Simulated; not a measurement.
TaCp(OMe)4 (C9H17O4Ta). Charge 0, multiplicity 3. Geometry PBE0-D4/def2-SVP, that of the neutral singlet; atoms count from 1.

| atom | x (Å) | y (Å) | z (Å) |
| --- | --- | --- | --- |
| Ta1 | -0.075 | 0.046 | 0.046 |
| C2 | 2.057 | -1.208 | 0.217 |
| C3 | 2.160 | -0.437 | -0.966 |
| C4 | 1.193 | -0.910 | -1.883 |
| C5 | 0.491 | -1.977 | -1.269 |
| C6 | 1.027 | -2.163 | 0.029 |
| H7 | 2.637 | -1.066 | 1.128 |
| H8 | 2.829 | 0.408 | -1.122 |
| H9 | 0.994 | -0.500 | -2.871 |
| H10 | -0.336 | -2.535 | -1.705 |
| H11 | 0.683 | -2.888 | 0.765 |
| O12 | -0.319 | -0.271 | 1.940 |
| C13 | -1.149 | -1.002 | 2.773 |
| H14 | -1.350 | -0.446 | 3.705 |
| H15 | -0.685 | -1.968 | 3.051 |
| H16 | -2.110 | -1.215 | 2.271 |
| O17 | -1.869 | -0.680 | -0.071 |
| C18 | -2.904 | -0.705 | -0.989 |
| H19 | -3.880 | -0.727 | -0.472 |
| H20 | -2.846 | -1.605 | -1.633 |
| H21 | -2.866 | 0.186 | -1.642 |
| O22 | -0.729 | 1.215 | -1.360 |
| C23 | -0.247 | 2.341 | -2.008 |
| H24 | 0.287 | 3.000 | -1.298 |
| H25 | -1.079 | 2.907 | -2.465 |
| H26 | 0.461 | 2.071 | -2.818 |
| O27 | 0.829 | 1.656 | 0.641 |
| C28 | 1.545 | 2.037 | 1.763 |
| H29 | 1.116 | 1.577 | 2.673 |
| H30 | 1.526 | 3.135 | 1.878 |
| H31 | 2.606 | 1.724 | 1.692 |

In the def2 sets Ta takes a core potential; there is no spin–orbit coupling. At PBE0-D4/def2-SVP a singlet of charge 0 lies 4.03 eV below the triplet at the same geometry.

Q: Estimate the Mulliken populations of the heavy atoms from the PBE0/def2-SVP orbitals of the program.

A: 
```tsv
atom	charge (e)	spin (α − β)	d electrons
Ta1	0.98	0.56	3.02
C2	-0.15	0.04	–
C3	-0.05	0.32	–
C4	-0.06	0.08	–
C5	-0.09	0.01	–
C6	-0.06	0.41	–
O12	-0.50	0.16	–
C13	0.15	0.00	–
O17	-0.52	0.09	–
C18	0.16	0.00	–
O22	-0.51	0.11	–
C23	0.16	0.00	–
O27	-0.49	0.16	–
C28	0.16	0.00	–
```
Mulliken values depend strongly on the basis.

Q: Where does the spin sit?

A: Summed by element: Ta 0.56, C 0.87, H 0.04, O 0.53, of 2 unpaired in all. Largest on single atoms: Ta1 0.56, C6 0.41, C3 0.32.

Q: And the Mayer bond orders between heavy atoms (over 0.3)?

A: Ta1–C2 0.38 (2.48 Å); Ta1–O12 0.93 (1.94 Å); Ta1–O17 0.97 (1.94 Å); Ta1–O22 0.95 (1.94 Å); Ta1–O27 0.93 (1.94 Å); C2–C3 1.18 (1.42 Å); C2–C6 1.12 (1.42 Å); C3–C4 1.09 (1.41 Å); C4–C5 1.37 (1.42 Å); C5–C6 1.08 (1.42 Å); O12–C13 0.97 (1.38 Å); O17–C18 0.97 (1.38 Å); O22–C23 0.97 (1.39 Å); O27–C28 0.97 (1.38 Å).
